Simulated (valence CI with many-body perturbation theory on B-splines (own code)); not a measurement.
**Valence orbitals of Mt LXXXIX**

Calculated by valence CI with perturbative core correlation (CI+MBPT): three valence electrons over a frozen Dirac-Fock core [Ar], radial functions for each j: 7 s, 7 p, 8 d, 6 f, 4 g, 1 h, with the one-electron correlation potential Σ1, the two-electron term Σ2, the three-electron term Σ3, Breit, model QED; selected CI, second order for the rest, scaled by the run's own slope (own B-spline code, finite nucleus).

The last digits are not significant, and no measured levels were compared; by estimate large intervals hold to a few tenths of a per cent, small ones and those within an open d or f shell to about a per cent. Excitations out of the core, of the other parity, are not computed and may begin above about 394 eV (a cautious bound); beyond it only levels of the ground parity were kept, without lifetimes. Only levels of the ground parity were solved; by the run's estimate the other parity begins above the list, which can be wrong where configurations are misplaced.

These are the spectroscopic orbitals of the CI (the correlating ones are not listed), shaped by the core and the other valence electrons. h is the expectation value of the core's Dirac-Fock operator, without the valence repulsion; Σ1 is computed up to l = 3 at one energy for each symmetry, that of its lowest orbital but kept below the first core excitation, so for empty shells it is not the orbital's own correlation shift; Breit and QED include the response of the core.

| Orbital | h (hartree) | Σ1 (cm⁻¹) | Breit (cm⁻¹) | QED (cm⁻¹) | ⟨r⟩ (bohr) |
| --- | --- | --- | --- | --- | --- |
| 4s1/2 | -328.98 | -10913 | 86280 | 65869 | 0.2092 |
| 5s1/2 | -200.76 | -4041 | 40052 | 31797 | 0.3434 |
| 6s1/2 | -135.08 | -2003 | 21476 | 17612 | 0.5116 |
| 4p1/2 | -323.03 | -13019 | 136847 | 15271 | 0.2024 |
| 5p1/2 | -197.83 | -4794 | 65011 | 7425 | 0.3379 |
| 6p1/2 | -133.44 | -2397 | 34475 | 4130 | 0.5074 |
| 4p3/2 | -287.18 | -10073 | 57046 | 15479 | 0.2299 |
| 5p3/2 | -180.29 | -4004 | 28407 | 7818 | 0.3723 |
| 6p3/2 | -123.58 | -2057 | 19107 | 4454 | 0.5490 |
| 3d3/2 | -511.3 | -25268 | 138818 | -5412 | 0.1009 |
| 4d3/2 | -279.74 | -12993 | 54452 | -952 | 0.2131 |
| 5d3/2 | -176.69 | -5152 | 27079 | -291 | 0.3581 |
| 3d5/2 | -494.03 | -17701 | 75049 | 2461 | 0.1064 |
| 4d5/2 | -272.81 | -11070 | 29950 | 1899 | 0.2198 |
| 5d5/2 | -173.19 | -4249 | 14879 | 1111 | 0.3663 |
| 4f5/2 | -266.69 | -30913 | 11579 | -2147 | 0.1913 |
| 5f5/2 | -170.34 | -11668 | 5135 | -1010 | 0.3396 |
| 4f7/2 | -263.96 | -20055 | 3334 | -484 | 0.1946 |
| 5f7/2 | -168.9 | -7733 | 1791 | -165 | 0.3434 |
| 5g7/2 | -167.3 |  | 1159 | -384 | 0.3030 |
| 5g9/2 | -166.55 |  | 138 | 59.4 | 0.3053 |

Among the shells of the start configuration 3d3, Σ1 is largest in size for 3d3/2, where it is 0.023 % of h.

Lowest root of each symmetry, sizes in configuration state functions:

| J | Parity | Roots | Reference | Variational | Second order | Change by selected CI (cm⁻¹) | Change by second order (cm⁻¹) |
| --- | --- | --- | --- | --- | --- | --- | --- |
| 1/2 | even | 2 | 54 | 2137 | 230 | -8326 | 0 |
| 3/2 | even | 3 | 90 | 3693 | 497 | -9000 | 0 |
| 5/2 | even | 3 | 102 | 4397 | 706 | -6511 | 0 |
| 7/2 | even | 2 | 89 | 4348 | 685 | -7307 | 0 |
| 9/2 | even | 2 | 68 | 3799 | 479 | -6789 | 0 |

Timing: the run behind this took 12 s of wall time on one thread of Intel Xeon at 2.3 GHz. The host was shared, so the time is rough.
